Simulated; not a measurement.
Frontier orbitals of C6H10Cl2OSiZr, SMILES `C[O][Zr]1234([Cl])([Cl])[C@@H]5[C@H]1[C@H]2[C@@]3([SiH3])[C@@H]54`.

```xyz
21

C    -1.234    3.374   -0.199
O    -1.064    2.089   -0.702
Zr   -0.598    0.258   -0.856
Cl    0.782    0.111   -2.789
Cl   -2.636   -0.857   -1.363
C    -0.503   -0.112    1.624
C     0.686    0.571    1.281
C     1.454   -0.284    0.470
C     0.754   -1.512    0.299
Si    1.342   -2.982   -0.689
C    -0.454   -1.390    1.032
H    -0.683    4.093   -0.813
H    -2.294    3.643   -0.211
H    -0.869    3.442    0.832
H    -1.314    0.282    2.221
H     0.947    1.579    1.570
H     2.405   -0.041    0.017
H     1.594   -4.122    0.233
H     2.604   -2.612   -1.375
H     0.314   -3.392   -1.678
H    -1.232   -2.137    1.094
```

The species carries charge 0 and has multiplicity 1. Correlated methods include outer-core shells of Zr, which these sets cover unevenly. Zr: def2 effective core potential. The structure was optimised at the PBE0-D4/def2-TZVP level. It is one conformer, not always the lowest. Basis def2-TZVPP, the Gaussian-basis code of the program.

```csv
functional,HOMO (eV),LUMO (eV),gap (eV)
PBE,-6.56,-2.34,4.22
PBE0,-7.67,-1.53,6.14
r2SCANh,-7.21,-1.91,5.30
LC-ωPBE,-10.18,0.62,10.80
ωB97X-V,-9.84,0.55,10.39
ωB97M-V,-9.74,0.45,10.19
HF,-9.89,1.96,11.85
```

From PBE to PBE0 the HOMO moves by −1.11 eV and the LUMO by +0.82 eV, and with ωB97M-V by −3.18 and +2.80 eV, so the gap grows from 4.21 to 10.19 eV with exact exchange. A positive LUMO is unbound and depends on the basis.

LC-ωPBE has ω = 0.4 bohr⁻¹.

Wall times of runs on this molecule (21 atoms): LC-wPBE/def2-TZVPP single point, 11 s; PBE0-D4/def2-TZVPP single point, 16 s; B97M-V/def2-TZVPP single point, 17 s; wB97M-V/def2-TZVPP single point, 27 s; wB97X-V/def2-TZVPP single point, 88 s; PBE0-D4/def2-TZVP relaxation, 4 min. They ran on one NVIDIA H100 GPU, with 4 threads (processor not recorded). Some GPUs were shared, and the program was a development build.
